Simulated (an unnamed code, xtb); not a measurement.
**Ranking isomers of C5H9FGe**

3 gas-phase structures of C5H9FGe, from a drawn sample of its isomers (lower ones may exist). Each was relaxed with GFN2-xTB; where two conformers were screened, the lower at r2SCAN-D4/def2-SVP//GFN2-xTB is listed:

A. `[F][GeH2][C]1=CCCC1`, a singlet
B. `[F][Ge@@H]1[CH2]C=CC[CH2]1`, a singlet
C. `C=C1[C@@H](C)[C@@H]1[GeH2][F]`, a singlet

Question: Estimate their order in r2SCAN-D4/def2-SVP//GFN2-xTB energy at these geometries, lowest first.

Answer: Calculated order at r2SCAN-D4/def2-SVP//GFN2-xTB: B (0.000), A (0.321), C (1.565) eV.

Energies above the lowest of each column, in eV; the last columns are at r2SCAN-D4/def2-SVP geometries:

```tsv
structure	GFN2-xTB	HF/STO-3G	r2SCAN-D4/def2-SVP//GFN2-xTB	r2SCAN-D4/def2-SVP	CCSD(T)/def2-SVP + ΔMP2/def2-TZVPP
B	0.313	0.000	0.000	0.000	0.000
A	0.000	0.008	0.321	0.297	0.287
C	1.219	2.193	1.565	1.566	1.702
```

CCSD(T)/def2-SVP + ΔMP2/def2-TZVPP puts B lowest; GFN2-xTB picks A. Flexible structures stand in one conformer each, not always the lowest. The ΔMP2 step shifts differences by up to 0.157 eV, which makes them less sure. ΔMP2 is the change of the MP2 energy from the smaller to the larger basis.

Programs: unnamed code, xtb 6.7.1.

Wall-clock times with 16 atoms in the input: unnamed code (15 runs), 0.28 to 82 s each. They ran on 4 threads of Arm Neoverse V1. The times give a sense of scale. The hosts were shared, and the unnamed code was a development build.
